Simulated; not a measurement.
## Which isomer of CH4BeSi gives these data?

These gas-phase data were calculated for one isomer of CH4BeSi at BLYP-D3(BJ)/def2-SVP (harmonic, unscaled wavenumbers; equilibrium rotational constants with average atomic masses):

```
rotational constants            : 29.81, 5.992, 5.372 GHz
all wavenumbers above 1500 cm⁻¹ : 2998, 2896, 2150, 1900
dipole moment                   : 1.43 D (PBE0/def2-TZVPD)
```

Candidates:

(1) `[BeH][CH]=[SiH2]`, a singlet
(2) `[BeH][CH2][SiH]`, a singlet

Q: Assign the data to one candidate and say why.

A: Candidate (2). 2 modes lie between 2750 and 3290 cm⁻¹, one for each C–H bond, while (1) has 1.

The same quantities for all candidates:

```tsv
	rotational constants (GHz)	wavenumbers above 1500 cm⁻¹	dipole (D)	E above the lowest, BLYP-D3(BJ)/def2-SVP (kcal/mol)
(1)	40.91, 6.055, 5.274	3048, 2198, 2170, 2138	1.85	0.0
(2)	29.81, 5.992, 5.372	2998, 2896, 2150, 1900	1.43	6.3
```

Each candidate is one conformer. Programs: an electronic-structure code.

Cost: 6 timed runs behind this (inputs of 7 atoms) took 7.5 to 60 s of wall time each (median 25 s), on one thread of Intel Xeon at 2.5 GHz (Skylake/Cascade Lake). The hosts were shared, and the program was a development build.
